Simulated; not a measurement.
Gas-phase electronic energies from the program, PBE0-D4/def2-TZVP geometries. CCSD(T)/CBS is the MP2 limit (def2-TZVPP, def2-QZVPP) plus CCSD(T) − MP2 in def2-TZVPP, frozen cores. This one scheme is used for every species. DFT in def2-TZVPP. B3LYP here is the variant with VWN-RPA as its local correlation; programs differ in this. Each species was taken in one conformer, which may not be the lowest.

Reaction (formal exchange of groups at the Al–N bond): `[SiH3]C[NH][AlH][SH]` + SiH₄ → `[SiH3][AlH][SH]` + `NC[SiH3]`

`[SiH3]C[NH][AlH][SH]`:

Cartesian coordinates in Å:
```
Si 0.271 -1.739 1.008
C -0.516 -0.705 -0.363
N -0.809 0.642 0.100
Al -0.088 2.201 -0.324
S 1.505 2.327 -1.818
H 0.494 -3.150 0.584
H 1.571 -1.131 1.397
H -0.631 -1.731 2.193
H 0.181 -0.662 -1.206
H -1.412 -1.204 -0.754
H -1.514 0.642 0.824
H -0.605 3.510 0.384
H 1.552 1.000 -2.026
```

SiH₄:

Z-matrix (Å, degrees):
```
Si
H 1 1.485
H 1 1.485 2 109.5
H 1 1.485 2 109.5 3 -120.0
H 1 1.485 2 109.5 3 120.0
```

`[SiH3][AlH][SH]`:

Z-matrix (Å, degrees):
```
Si
Al 1 2.447
H 1 1.491 2 110.7
H 1 1.489 2 111.9 3 120.5
H 1 1.491 2 110.9 3 -118.9
S 2 2.185 1 116.7 3 -117.9
H 2 1.585 1 125.6 3 61.9
H 6 1.344 2 94.3 1 179.7
```

`NC[SiH3]`:

```xyz
10

N     0.544   -0.947    1.048
C     0.709   -0.015   -0.061
Si   -0.974    0.479   -0.747
H     0.044   -0.513    1.814
H     1.439   -1.249    1.411
H     1.249   -0.520   -0.869
H     1.288    0.892    0.176
H    -1.816    1.027    0.354
H    -1.672   -0.689   -1.341
H    -0.811    1.535   -1.785
```

| level | ΔE (kJ/mol) | difference from CCSD(T)/CBS |
| --- | --- | --- |
| PBE-D4 | 69.7 | -16.1 |
| B3LYP-D4 | 88.8 | 3.0 |
| ωB97X-V | 82.9 | -2.9 |
| PBE | 65.3 | -20.5 |
| r2SCAN | 81.5 | -4.3 |
| B3LYP | 82.1 | -3.7 |
| MP2/def2-TZVPP | 97.0 | 11.2 |
| CCSD/def2-TZVPP | 86.3 | 0.5 |
| HF/def2-QZVPP | 88.5 | 2.7 |
| MP2/def2-QZVPP | 96.7 | 10.9 |
| CCSD(T)/CBS | 85.8 | 0 |

Largest T1 diagnostic among the species: 0.013.

The D4 term adds +6.7 kJ/mol with B3LYP and +4.0 kJ/mol with PBE0; it sums over pairs of atoms, weighted by their polarisabilities, and B3LYP, whose exchange is more repulsive, gets the larger term.

CCSD(T)/CBS has its own doubt, a few kJ/mol and more with outer-core shells, so smaller differences from it don't rank the levels.

Wall-clock times of runs on species here (5 to 13 atoms): PBE0-D4/def2-TZVPP single point (4 runs), 0.45 to 4.8 s each on 2 to 4 threads; B3LYP-D4/def2-TZVPP single point (4 runs), 0.65 to 8 s each on 2 to 4 threads; wB97X-V/def2-TZVPP single point (4 runs), 1.9 to 12 s each on 2 to 4 threads; MP2/def2-QZVPP single point (3 runs), 12 to 37 s each on 2 to 4 threads; PBE0-D4/def2-TZVP relaxation (4 runs), 2 to 80 s each on 2 to 4 threads; PBE0-D4/def2-TZVP vibrational analysis (3 runs), 9 to 81 s each on 2 threads. They ran on Arm Neoverse V1 or Arm Neoverse V2 (where recorded). Some hosts were shared, and the program was a development build.
